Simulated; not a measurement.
Reactions of `C[SiH2]B(C)C`.

Isolated molecules relaxed with PBE0-D4/def2-TZVP; ΔE leaves out vibrations. CCSD(T)/CBS is the MP2 limit (def2-TZVPP, def2-QZVPP) plus CCSD(T) − MP2 in def2-TZVPP, frozen cores. This one scheme is used for every species. DFT in def2-TZVPP. def2 core potentials past Kr. For Ge, Sn outer-core shells are correlated without core-valence functions, which leaves a few kJ/mol of doubt a bond. Scalar relativity is left out up to krypton. One conformer a species, not always the lowest.

| reaction | ωB97X-V (eV) | HF/CBS(def2) (eV) | CCSD(T)/CBS(def2) (eV) |
| --- | --- | --- | --- |
| `C[SiH2]B(C)C` + `BC(=C)S` → `BC(=C)SC` + `CB(C)[SiH3]` | 0.45 | 0.47 | 0.47 |
| `C[SiH2]B(C)C` + `CBS` → `CBS[SiH2]C` + `CBC` | -0.80 | -0.91 | -0.83 |
| `C[SiH2]B(C)C` + `NBC[SiH2]Cl` → `CB(C)BN` + `C[SiH2]C[SiH2]Cl` | 0.14 | 0.08 | 0.14 |
| `C[SiH2]B(C)C` → `B[Si](C)(C)C` | 0.25 | 0.20 | 0.22 |
| `C[SiH2]B(C)C` + `OB([SiH3])Cl` → `COB([SiH3])Cl` + `CB[SiH2]C` | 1.00 | 0.90 | 1.05 |
| `C[SiH2]B(C)C` + `S[SiH2][SnH3]` → `C[B](C)[SnH3]` + `C[SiH2][SiH2]S` | 0.09 | 0.12 | 0.06 |
| `C[SiH2]B(C)C` + `CBO` → `CB(C)O` + `CB[SiH2]C` | 0.04 | 0.00 | 0.04 |
| `C[SiH2]B(C)C` + H₂S → `CB(C)S` + `C[SiH3]` | -1.20 | -1.26 | -1.21 |
| `C[SiH2]B(C)C` + `[CH3][GeH2][CH3]` → `CB(C)C` + `C[SiH2][GeH2][CH3]` | -0.56 | -0.57 | -0.57 |

Largest T1 diagnostic: 0.013, for `COB([SiH3])Cl`.

Wall times of runs on species here (3 to 16 atoms): PBE0-D4/def2-TZVPP single point (25 runs), 0.25 to 5.5 s each on 2 to 4 threads, plus one NVIDIA H100 GPU for 2 of the runs; PBE0-D4/def2-TZVP vibrational analysis (16 runs), 2.9 s to 4.7 min each on 2 to 4 threads. They ran on various AMD EPYC, Arm Neoverse and Intel Xeon processors (where recorded). Some hosts and some GPUs were shared, so the times are rough. The program was a development build.
